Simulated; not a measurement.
Input (PBE0/def2-TZVPD):

Input:
```yaml
crystal:
  periodic: [false, false, false]
  atoms:
    - {symbol: C, position_ang: [-1.53979150, 0.26545639, 0.27089219]}
    - {symbol: C, position_ang: [-0.62338202, -0.98154047, 0.20237947]}
    - {symbol: C, position_ang: [0.59707019, -0.03733106, 0.27862315]}
    - {symbol: C, position_ang: [-0.32373306, 1.12397970, -0.15764146]}
    - {symbol: N, position_ang: [1.71320044, -0.34677875, -0.60216196]}
    - {symbol: H, position_ang: [-1.85565850, 0.48487070, 1.29119961]}
    - {symbol: H, position_ang: [-2.41652261, 0.27983329, -0.37473893]}
    - {symbol: H, position_ang: [-0.66443027, -1.45559828, -0.77908749]}
    - {symbol: H, position_ang: [-0.72968169, -1.74198353, 0.97616781]}
    - {symbol: H, position_ang: [0.89113256, 0.10039388, 1.32883462]}
    - {symbol: H, position_ang: [-0.18380706, 2.09367149, 0.32031273]}
    - {symbol: H, position_ang: [-0.28014244, 1.24464730, -1.24079997]}
    - {symbol: H, position_ang: [2.17970751, -1.19598411, -0.30018422]}
    - {symbol: H, position_ang: [2.40601783, 0.39421310, -0.57209056]}
basis:
  gaussian:
    orbitals: def2-TZVPD
hamiltonian:
  xc: {name: PBE0}
magnetization: {spin_polarized: true, initial_magnetization: 2}
```

Output:

```
Functional definition: PBE0
integrals: 0.18 GiB planned
1334 factors; their error is unknown
0.43 GiB of the device are held for the grids
1.49 GiB of device memory are held for the factors and their scratch space
mean field: 1.98 GiB planned
mean field evaluation 1: about -5758.2475 eV, gradient 5.2e1 eV
mean field evaluation 2: about -5712.9680 eV, gradient 1.0e2 eV
mean field evaluation 4: about -5772.7237 eV, gradient 1.4e1 eV
mean field evaluation 8: about -5773.6834 eV, gradient 3.6e-1 eV
mean field evaluation 16: about -5773.6484 eV, gradient 4.0e-3 eV
mean field evaluation 32: about -5773.6484 eV, gradient 1.4e-5 eV
mean field -5773.64836076 eV, -212.1776637384 hartree, gradient 1.4e-5 eV, S^2 2.004659; 2 other end points of the search recorded, 0 dependent functions left out
reference -5773.64841082 eV, -212.1776655780 hartree; 21, 19 occupied and 245, 247 virtual orbitals, 1334 factors
Total energy: -5773.64841082 eV, -212.1776655780 hartree
```

This state (charge 0, triplet) is run at the relaxed geometry of the species with charge 0 and multiplicity 1, and is a spin state other than that species' own.
